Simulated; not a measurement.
Species: Ga4+. Configuration: [Ne] 3s1.5 3p6 3d9 4s0.5 (fractional occupations, a model configuration).

Method: scalar-relativistic Kohn-Sham, PBE, spin-unpolarised, spherical densities, finite nucleus; Fermi nuclear charge, rms radius 3.9973 fm; computed with a radial shooting solver on a logarithmic mesh with Libxc functionals.

Energy parts (hartree):
| part | energy |
|---|---|
| total | -1936.55923 |
| kinetic | 1969.58836 |
| electron-nucleus | -4604.47490 |
| Hartree | 771.77596 |
| exchange-correlation | -73.44865 |

Orbitals (lengths in bohr, moments of r in powers of bohr; r(max) is where P^2 peaks):
orbital  occ.  eigenvalue (hartree)   <1/r>   r(max)
1s          2             -378.4470   31.30  0.03178
2s          2             -48.84288   6.847   0.1824
2p          6             -42.84000   6.716   0.1464
3s        1.5              -7.78397   2.210   0.5622
3p          6              -5.95959   2.065   0.5632
3d          9              -2.97649   1.762   0.5214
4s        0.5              -1.93633  0.7439    1.597

The highest occupied level is 4s at -52.690 eV. The electron density at the nucleus is 2.846e+04 e/bohr^3 (large components only). The density falls to 0.001 e/bohr^3 at r = 2.75 bohr. Summed over all electrons, <r^2> = 11.97 bohr^2, which gives a Langevin (diamagnetic) susceptibility term of -9.48 x 10^-6 cm^3/mol.

Timing: the calculation behind this needed 0.11 s on one thread (processor not recorded).
